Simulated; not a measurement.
# Calibrating wB97X-V/def2-TZVPP on molecular compounds of Ge

The vertical ionisation energy (cation less neutral) in eV of 8 molecular compounds of Ge: x at wB97X-V/def2-TZVPP, y at CCSD(T)/def2-TZVPP. Shapes, held fixed at every level: PBE0-D4/def2-TZVP. Flexible molecules stand in one conformer, not always the lowest. Programs: an electronic-structure code.

| molecule | x (eV) | y (eV) |
| --- | --- | --- |
| C3H9ClGeOSe (SMILES C[O][Ge]([CH3])([Cl])[Se]C) | 8.81 | 8.77 |
| Ge(SeH)4 | 9.22 | 9.17 |
| GeH3(SH) | 9.73 | 9.68 |
| C2H4Ge (SMILES C#[C][GeH3]) | 10.59 | 10.76 |
| Ge(GeH3)(OH)ClF | 11.08 | ? |
| C2H6F2GeO2 (SMILES C[O][Ge]([F])([F])[O]C) | 11.24 | 11.39 |
| GeH3Cl (chlorogermane) | 11.42 | 11.37 |
| Ge(CN)4 | 13.90 | 14.07 |

Fit y = c + s·x to the known rows and predict y for Ge(GeH3)(OH)ClF.


1. Means of the 7 rows: x = 10.7014, y = 10.744.
2. Σ(Δx)² = 17.765, Σ(Δx·Δy) = 18.533, so the slope is 18.533/17.765 = 1.0432.
3. Intercept: 10.744 − (1.0432) × 10.7014 = -0.420. The largest residual of the fit is 0.13.
4. Ge(GeH3)(OH)ClF: -0.420 + 1.0432 × 11.08 = 11.14 eV.

CCSD(T)/def2-TZVPP gives 11.07 eV, so the prediction is off by +0.07 eV, within the largest residual. Uncorrected, wB97X-V/def2-TZVPP misses Ge(GeH3)(OH)ClF by +0.01 eV, and the other rows by 0.10 on average. The line makes this one worse. Left out in turn, the other rows are missed by 0.08 eV on average, hardly better than no correction. Cations run unrestricted. Relativity is left out for Ge, Se. Outer-core shells of Ge, Se are correlated, in sets that cover them unevenly.

Timing: 16 timed runs behind this (inputs of 5 to 16 atoms) took 2.8 to 33 s of wall time each (median 8.3 s), on 2 to 4 threads of AMD EPYC 7R13 (where recorded), plus one NVIDIA H100 GPU for 9 of the runs. Some hosts and some GPUs were shared, so the times are rough. The program was a development build.
